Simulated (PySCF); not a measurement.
**Löwdin shares of the frontier orbitals**

C₅H₇NSi.
Z-matrix (Å and degrees, PBE0-D3(BJ)/def2-SVP geometry), rows numbered from 1:
```
Si
C   1  1.8903
C   2  1.4003  1  123.86
C   3  1.3938  2  119.05  1   179.89
C   4  1.3909  3  118.61  2     0.03
C   5  1.3967  4  118.34  3    -0.01
N   6  1.3276  5  123.36  4     0.00
H   1  1.4926  2  109.98  3  -119.68
H   1  1.4925  2  110.04  3   120.19
H   1  1.4966  2  109.58  3     0.21
H   3  1.0928  2  120.27  1    -0.13
H   4  1.0931  3  120.65  2  -179.98
H   5  1.0922  4  121.32  3  -179.99
H   6  1.0964  5  120.18  4  -179.99
```

Method: TDDFT PBE0/def2-SVPD, vertical, gas phase, core orbitals frozen in the response (PySCF).

Kohn–Sham orbitals with the atoms that hold most of them (Löwdin shares over 4%, at most four atoms; ? is withheld):

| orbital | ε (eV) | atoms |
| --- | --- | --- |
| LUMO+2 | 0.58 | Si1 30%, C3 10%, H11 8%, C4 8% |
| LUMO+1 | -0.80 | C3 23%, C6 22%, C5 13%, C2 12% |
| LUMO | -1.22 | ? |
| HOMO | ? | N7 54%, C2 13%, C6 10%, Si1 6% |
| HOMO-1 | -7.75 | ? |
| HOMO-2 | -8.50 | C4 27%, N7 25%, C3 15%, C5 11% |
| HOMO-3 | -9.52 | Si1 25%, C2 18%, H8 9%, H9 9% |

Q: Give the leading atoms of the HOMO-1.

A: C2 (bonded to C, N and Si) 20%; C5 (bonded to 2 C and H) 20%; C3 (bonded to 2 C and H) 18%; C6 (bonded to C, N and H) 17%.

Q: Which atoms hold the LUMO, and with what shares?

A: N7 (bonded to 2 C) 20%; C4 (bonded to 2 C and H) 20%; C2 (bonded to C, N and Si) 17%; C5 (bonded to 2 C and H) 15%. By element: carbon 52% or more, nitrogen 20%.

Q: What is the HOMO energy, and the HOMO–LUMO gap?

A: ε(HOMO) = -7.32 eV; the gap is 6.11 eV (0.2244 hartree).

Q: How does S1 compare with the orbital gap of 6.11 eV?

A: S1 is at 4.46 eV (f = 0.0039), 1.64 eV below the gap, made of HOMO→LUMO (99%). 

Q: One configuration dominates each of S1 and S2. Which, and how do the shares of the two leading atoms of either orbital change from the occupied to the empty one?

A: 
- S1 (4.46 eV, f 0.0039), HOMO→LUMO (99%): N7 54% → 20%, C2 13% → 17%, C4 at most 6% → 20%
- S2 (4.86 eV, f 0.0000), HOMO→LUMO+1 (99%): N7 54% → at most 12%, C2 13% → 12%, C3 at most 6% → 23%, C6 10% → 22%

Time and hardware: the TDDFT PBE0/def2-SVPD run behind this (14 atoms in its input) needed 3.2 min of wall time on one thread (processor not recorded).
